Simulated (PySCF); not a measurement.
**Frontier orbitals and the lowest excitations**

C5H7F2NOSi.
Structure used (PBE0-D3(BJ)/def2-SVP), in Å, numbered top down from 1:
```xyz
17
C5H7F2NOSi angstrom
F      1.7447   -1.7307    0.6433
C      2.4731   -1.7351   -0.4839
F      3.4438   -0.8223   -0.3305
O      1.6975   -1.4566   -1.5708
C      0.9839   -0.2867   -1.5514
C      1.3736    1.0276   -1.5531
C      0.1673    1.7888   -1.5791
C     -0.8839    0.9052   -1.5987
N     -0.3831   -0.3848   -1.5775
Si    -1.2983   -1.9090   -1.5744
H      2.9185   -2.7290   -0.6409
H      2.3972    1.3911   -1.5366
H      0.0874    2.8740   -1.5868
H     -1.9564    1.0840   -1.6289
H     -1.0103   -2.6900   -2.8085
H     -0.9492   -2.7093   -0.3699
H     -2.7262   -1.4921   -1.5409
```

Theory: TDDFT B3LYP/def2-SVPD, vertical, gas phase, core orbitals frozen in the response (PySCF).

Kohn–Sham orbitals with the atoms that hold most of them (Löwdin shares over 4%, at most four atoms; ? is withheld):

| orbital | ε (eV) | atoms |
| --- | --- | --- |
| LUMO+2 | 0.29 | Si10 38%, H15 14%, H17 8%, N9 7% |
| LUMO+1 | 0.17 | Si10 17%, N9 12%, C8 12%, C5 12% |
| LUMO | -0.01 | ? |
| HOMO | ? | C8 27%, C5 22%, C7 15%, C6 13% |
| HOMO-1 | -7.12 | ? |
| HOMO-2 | -9.61 | O4 44%, C6 8%, C5 6%, C7 6% |
| HOMO-3 | -9.86 | Si10 32%, H16 26%, H15 11%, O4 6% |

Which atoms hold the HOMO-1, and with what shares?

N9 (bonded to 2 C and Si) 26%; C6 (bonded to 2 C and H) 25%; C7 (bonded to 2 C and H) 24%; C5 (bonded to C, N and O) 7%. By element: carbon 55% or more, nitrogen 26%.

Give the leading atoms of the LUMO.

Si10 (bonded to N and 3 H) 38%; H17 (bonded to Si) 10%; H15 (bonded to Si) 10%; H16 (bonded to Si) 9%. By element: silicon 38%, hydrogen 30% or more.

What is the HOMO energy, and the HOMO–LUMO gap?

ε(HOMO) = -6.07 eV; the gap is 6.05 eV (0.2225 hartree).

The HOMO–LUMO gap is 6.05 eV. Where does the response calculation put the lowest singlet, and from which orbitals?

S1 is at 5.23 eV (f = 0.0017), 0.82 eV below the gap, made of HOMO→LUMO (96%). Without the coupling terms of the response equations the lowest excitation would equal the gap.

Give energy, strength and leading configuration of S1 and S6, and follow the Löwdin shares of the leading atoms from the occupied to the empty orbital.

- S1 (5.23 eV, f 0.0017), HOMO→LUMO (96%): C8 27% → at most 10%, C5 22% → at most 10%, Si10 at most 14% → 38%, H17 at most 14% → 10%
- S6 (6.25 eV, f 0.010), HOMO-1→LUMO (74%): N9 26% → at most 10%, C6 25% → at most 10%, Si10 at most 7% → 38%, H17 at most 7% → 10%

Löwdin shares depend on the basis, the more so with diffuse functions.

Time: 8.5 min of wall time (grids of density and orbitals included); peak memory 1.2 GiB. Hardware: an Arm Neoverse N1 with one thread, no GPU, on a shared host.

One conformer stands for the species.
